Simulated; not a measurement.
Reactions of `COBS`.

Gas-phase electronic energies from the program, PBE0-D4/def2-TZVP geometries. CCSD(T)/CBS is the MP2 limit (def2-TZVPP, def2-QZVPP) plus CCSD(T) − MP2 in def2-TZVPP, frozen cores. This one scheme is used for every species. Functionals use def2-TZVPP. Each species was taken in one conformer, which may not be the lowest.

```csv
reaction,ωB97M-V (kJ/mol),CCSD(T)/CBS(def2) (kJ/mol)
`COBS` + `NBF` → `BOC` + `NB(F)S`,20,21
`COBS` + `[AlH2][SH]` → `[AlH2][S]BS` + CH₃OH,74,67
`COBS` + `CCB(O)S` → `CCBS` + `COB(O)S`,1,1
`COBS` + `O[SiH3]` → `[SiH3]OBS` + CH₃OH,10,8
```

Largest T1 diagnostic: 0.014, for `[AlH2][S]BS`.

Wall-clock times of runs on species here: PBE0-D4/def2-TZVP vibrational analysis (10 runs), 11 s to 4.3 min each. They ran on 2 to 4 threads of Arm Neoverse V1 (where recorded). Some shared hosts; development build.
